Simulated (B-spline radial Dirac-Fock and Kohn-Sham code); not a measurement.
## What relativity does to the binding energies of Db¹⁰⁰⁺

System: dubnium as Db¹⁰⁰⁺ in the configuration [He] 2s2 2p1 (predicted ground configuration).

Both columns are ΔSCF binding energies of the configuration average from an atomic code on a B-spline grid: non-relativistic Hartree-Fock with a point nucleus, and Dirac-Fock with a finite nucleus and the Coulomb interaction alone, averaged over the two j levels with weights 2j+1.

```
shell  Hartree-Fock (eV)  Dirac-Fock (eV)  shift (eV)  shift (%)
   1s           146440.4         177063.7   +30623.30     +20.91
   2s            35533.6          45059.4    +9525.80     +26.81
   2p            35344.0          39247.4    +3903.42     +11.04
```

Relativity binds 1s, 2s, 2p more strongly, among those listed most of all 2s in relative terms.

Values without a named source are computed, but for edge energies of neutral atoms, which are taken from tables.
